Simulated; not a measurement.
The numbers below are computed, except where a source is named.
Species: Ru+. Configuration: [Kr] 4d6 4f1 (not the ground configuration). Level of theory: scalar-relativistic Kohn-Sham, LDA (Slater exchange, Perdew-Wang correlation), spin-polarised, spherical densities, point nucleus; open shells are filled with parallel spins first (spin-orbit coupling, left out, can overturn this in heavy ions) (a radial shooting solver on a logarithmic mesh with Libxc functionals).

X-ray form factor f0, the Fourier transform of the density (f0(0) = 43):

| sin(theta)/lambda (1/angstrom) | f0 (electrons) |
|---|---|
| 0.05 | 41.641 |
| 0.1 | 39.837 |
| 0.15 | 37.626 |
| 0.2 | 35.046 |
| 0.25 | 32.427 |
| 0.3 | 29.965 |
| 0.4 | 25.823 |
| 0.5 | 22.729 |
| 0.6 | 20.403 |
| 0.8 | 16.891 |
| 1 | 13.943 |
| 1.25 | 10.814 |
| 1.5 | 8.516 |
| 2 | 6.097 |

The calculation behind this needed 0.19 s on one thread (processor not recorded).
